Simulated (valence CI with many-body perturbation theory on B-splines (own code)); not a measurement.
**Valence orbitals of Ac LXXV**

Calculated by valence CI with perturbative core correlation (CI+MBPT): five valence electrons over a frozen Dirac-Fock core [Ne], a basis of 11 s, 11 p, 10 d, 8 f, 5 g, 2 h functions for each j, with the one-electron correlation potential Σ1, the two-electron term Σ2, the three-electron term Σ3, Breit, model QED; selected CI, second order for the rest, scaled by the run's own slope (own B-spline code, finite nucleus).

No measured spectrum was set against this ion. As an estimate, large intervals hold to a few tenths of a per cent, small ones and those within an open d or f shell to about a per cent. Among the levels kept, up to 3300 cm⁻¹ of a level comes from second order outside the variational space, and about a tenth of that is noise between levels of different J, which matters for small intervals.

These are the spectroscopic orbitals of the CI (the correlating ones are not listed), shaped by the core and the other valence electrons. h is the expectation value of the core's Dirac-Fock operator, without the valence repulsion; Σ1 is computed up to l = 3 at one energy for each symmetry, that of its lowest orbital but kept below the first core excitation, so for empty shells it is not the orbital's own correlation shift; Breit and QED include the response of the core.

| Orbital | h (hartree) | Σ1 (cm⁻¹) | Breit (cm⁻¹) | QED (cm⁻¹) | ⟨r⟩ (bohr) |
| --- | --- | --- | --- | --- | --- |
| 3s1/2 | -412.27 | -8191 | 94565 | 83242 | 0.1446 |
| 4s1/2 | -222.86 | -2749 | 36073 | 33053 | 0.2706 |
| 5s1/2 | -139.06 | -1260 | 17026 | 16101 | 0.4374 |
| 6s1/2 | -94.907 | -687 | 9472 | 9033 | 0.6438 |
| 7s1/2 | -68.849 | -417 | 5806 | 5563 | 0.8902 |
| 8s1/2 | -52.206 | -272 | 3814 | 3666 | 1.176 |
| 3p1/2 | -404.27 | -10900 | 159242 | 11259 | 0.1350 |
| 4p1/2 | -219.55 | -3612 | 60985 | 4470 | 0.2627 |
| 5p1/2 | -137.41 | -1663 | 28867 | 2198 | 0.4308 |
| 6p1/2 | -93.968 | -909 | 16116 | 1240 | 0.6387 |
| 7p1/2 | -68.266 | -553 | 9901 | 766 | 0.8866 |
| 8p1/2 | -51.82 | -361 | 6516 | 506 | 1.174 |
| 3p3/2 | -370.38 | -8219 | 76902 | 15400 | 0.1492 |
| 4p3/2 | -205.68 | -2917 | 30292 | 6259 | 0.2818 |
| 5p3/2 | -130.46 | -1383 | 16998 | 3126 | 0.4549 |
| 6p3/2 | -90.005 | -769 | 9619 | 1781 | 0.6677 |
| 7p3/2 | -65.799 | -472 | 5966 | 1109 | 0.9206 |
| 8p3/2 | -50.181 | -311 | 3956 | 737 | 1.213 |
| 3d3/2 | -361.59 | -10744 | 68801 | -1446 | 0.1268 |
| 4d3/2 | -202.3 | -3093 | 25262 | -328 | 0.2616 |
| 5d3/2 | -128.8 | -1390 | 12066 | -115 | 0.4364 |
| 6d3/2 | -89.067 | -756 | 6737 | -51.5 | 0.6510 |
| 7d3/2 | -65.216 | -460 | 4148 | -27.0 | 0.9056 |
| 3d5/2 | -354.16 | -8688 | 32673 | 2232 | 0.1310 |
| 4d5/2 | -199.11 | -2481 | 11715 | 1146 | 0.2668 |
| 5d5/2 | -127.16 | -1118 | 5813 | 624 | 0.4427 |
| 6d5/2 | -88.117 | -610 | 3251 | 371 | 0.6586 |
| 7d5/2 | -64.619 | -372 | 2006 | 237 | 0.9144 |
| 4f5/2 | -197.36 | -2486 | 2528 | -452 | 0.2316 |
| 5f5/2 | -126.28 | -1216 | 1733 | -232 | 0.4088 |
| 6f5/2 | -87.617 | -687 | 1059 | -133 | 0.6258 |
| 7f5/2 | -64.307 | -426 | 704 | -83.6 | 0.8829 |
| 4f7/2 | -195.96 | -2267 | 845 | 279 | 0.2342 |
| 5f7/2 | -125.56 | -1100 | 572 | 142 | 0.4118 |
| 6f7/2 | -87.2 | -620 | 333 | 82.7 | 0.6293 |
| 7f7/2 | -64.045 | -384 | 221 | 52.4 | 0.8869 |
| 5g7/2 | -125.37 |  | 57.0 | -119 | 0.3617 |
| 6g7/2 | -87.091 |  | 56.5 | -70.1 | 0.5796 |
| 7g7/2 | -63.975 |  | 43.5 | -44.5 | 0.8377 |
| 5g9/2 | -124.95 |  | 14.5 | 91.6 | 0.3636 |
| 6g9/2 | -86.848 |  | 14.3 | 52.9 | 0.5817 |
| 7g9/2 | -63.822 |  | 10.5 | 33.3 | 0.8400 |
| 6h9/2 | -86.819 |  |  |  | 0.5163 |
| 6h11/2 | -86.66 |  |  |  | 0.5179 |

Among the shells of the start configuration 3s2 3p3, Σ1 is largest in size for 3p1/2, where it is 0.012 % of h.

Lowest root of each symmetry, sizes in configuration state functions:

```tsv
J	Parity	Roots	Reference	Variational	Second order	Change by selected CI (cm⁻¹)	Change by second order (cm⁻¹)
1/2	even	16	87	31996	448907	-22134	-716
3/2	even	24	138	31999	1020942	-26905	-995
5/2	even	21	149	31995	1216176	-26943	-1475
7/2	even	13	118	31991	1169389	-24706	-1895
9/2	even	6	80	31969	867375	-25168	-1214
11/2	even	1	37	31988	393718	-22314	-527
13/2	even	1	15	31993	246127	-27135	-305
1/2	odd	18	94	31993	521467	-21965	-751
3/2	odd	29	153	32000	998931	-21834	-1143
5/2	odd	26	158	31988	1321721	-20331	-1900
7/2	odd	19	131	31975	1228143	-23568	-2488
9/2	odd	10	83	31975	893018	-22906	-1475
11/2	odd	3	43	31994	691426	-22980	-790
```

Time and hardware: the run behind this took 2.6 min of wall time on one thread of Intel Xeon Platinum 8488C (Sapphire Rapids). The host was shared with other jobs, which can slow a run.
